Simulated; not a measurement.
One change: `SB1N=CO1` becomes `OB1N=CO1`.

PBE0-D4/def2-TZVP geometries, multiplicity 1. Each molecule was computed in one conformer, which needn't be the lowest.

| property | `SB1N=CO1` |
| --- | --- |
| size of the dipole moment (PBE/def2-TZVPP) / D | 0.26 |
| LUMO energy (PBE/def2-TZVPP) / eV | -2.70 |
| HOMO energy (PBE0/def2-TZVPP) / eV | -8.37 |
| size of the dipole moment (B3LYP/def2-TZVPP) / D | 0.12 |
| size of the dipole moment (ωB97M-V/def2-TZVPP) / D | 0.09 |
| HOMO–LUMO gap (B3LYP/def2-TZVPP) / eV | 6.19 |

**Question.** What does the change do to each property? (An estimate is asked.)

**Answer.** The calculation gave: 
```
                                          property  `OB1N=CO1`  shift
    size of the dipole moment (PBE/def2-TZVPP) / D        0.64   0.38
                 LUMO energy (PBE/def2-TZVPP) / eV       -2.25   0.45
                HOMO energy (PBE0/def2-TZVPP) / eV       -8.26   0.11
  size of the dipole moment (B3LYP/def2-TZVPP) / D        0.62   0.50
size of the dipole moment (ωB97M-V/def2-TZVPP) / D        0.60   0.51
             HOMO–LUMO gap (B3LYP/def2-TZVPP) / eV        6.57   0.38
```

With PBE0 the HOMO rises by 0.11 eV and the LUMO rises by 0.51 eV, so the gap widens by about 0.40 eV. PBE moves the HOMO by 0.09 eV and ωB97M-V by 0.10 eV. Dipoles are sizes alone; their direction can turn.

B3LYP here is the variant with VWN-RPA as its local correlation; programs differ in this.

Positive LUMOs are unbound, so they and the gaps depend on the basis.

Wall-clock times of runs on species here (7 atoms): PBE0-D4/def2-TZVPP single point (2 runs), 1.4 to 3.1 s each; B97M-V/def2-TZVPP single point (2 runs), 4.2 to 9.5 s each; wB97M-V/def2-TZVPP single point (2 runs), 4.7 to 11 s each; PBE0-D4/def2-TZVP relaxation (2 runs), 16 to 35 s each; PBE0-D4/def2-TZVP vibrational analysis (2 runs), 58 s to 1.8 min each. They ran on 2 threads of Arm Neoverse V1 or Intel Xeon Platinum 8581C. The hosts were shared with other jobs. The program was a development build.
